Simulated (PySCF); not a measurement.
Compound: C4H9OPSi2.
Geometry (GFN2-xTB, Å), atoms numbered from 1 in this order:
```xyz
17
C4H9OPSi2 angstrom
C     -3.450    0.573    0.029
Si    -2.463   -1.009    0.380
P     -0.515   -0.378    1.294
Si     0.620    0.343   -0.493
C      2.385    0.374    0.068
C      3.508    0.361    0.520
C      4.830    0.358    1.057
O      5.678   -0.467    0.843
H     -3.553    1.172    0.929
H     -4.447    0.340   -0.330
H     -2.963    1.189   -0.722
H     -3.131   -1.854    1.374
H     -2.293   -1.780   -0.861
H      0.035   -1.645    1.300
H      0.193    1.713   -0.786
H      0.549   -0.504   -1.690
H      5.011    1.226    1.725
```

The calculation used TDDFT B3LYP/def2-SVPD, vertical, gas phase, core orbitals frozen in the response (PySCF 2.14.0, density-fitted response routines).

Ground-to-excited transition dipoles (e·a0, same axes as the geometry; the sign carries no meaning), for the states with f of 0.002 or more among the lowest 8:

```csv
state,E (eV),μx,μy,μz
S2,4.047,0.272,0.035,-0.117
S4,5.081,1.630,0.059,0.142
S5,5.738,-0.470,-0.020,-0.004
S6,5.878,-0.113,-0.117,0.045
S7,6.005,0.207,0.026,-0.133
S8,6.134,0.203,0.108,-0.038
```

Question: Work out the oscillator strengths.

Answer: f = (2/3) ΔE |μ|² with ΔE in hartree (27.2114 eV).

| state | \|μ\|² (au) | \|μ\| (D) | f |
| --- | --- | --- | --- |
| S2 | 0.089 | 0.76 | 0.009 |
| S4 | 2.679 | 4.16 | 0.334 |
| S5 | 0.222 | 1.20 | 0.031 |
| S6 | 0.028 | 0.43 | 0.004 |
| S7 | 0.061 | 0.63 | 0.009 |
| S8 | 0.054 | 0.59 | 0.008 |

Question: What angle do the transition dipoles of S4 and S5 make?

Answer: |cos θ| = |μa·μb| / (|μa| |μb|) = 1.00, so θ ≈ 4° (taken between 0 and 90°, since the signs are arbitrary).

Question: How is the summed strength of these states shared among x, y and z?

Answer: (2/3) Σ ΔE μα² gives 0.383 for x, 0.004 for y and 0.007 for z, 0.395 in all.

Question: What peak molar absorption coefficient would the strongest computed level give as a lone Gaussian band 0.3 eV wide at half height?

Answer: ε(max) = 2.175×10⁸ f / FWHM, with the width in cm⁻¹. S4: 2.175×10⁸ × 0.3335 / 2420 ≈ 30000 L mol⁻¹ cm⁻¹.

One conformer stands for the species.

The TDDFT B3LYP/def2-SVPD run behind this (17 atoms in its input) needed 1.7 min of wall time on one thread of Arm Neoverse N1, with a peak memory of 0.97 GiB. The host was shared with other jobs.
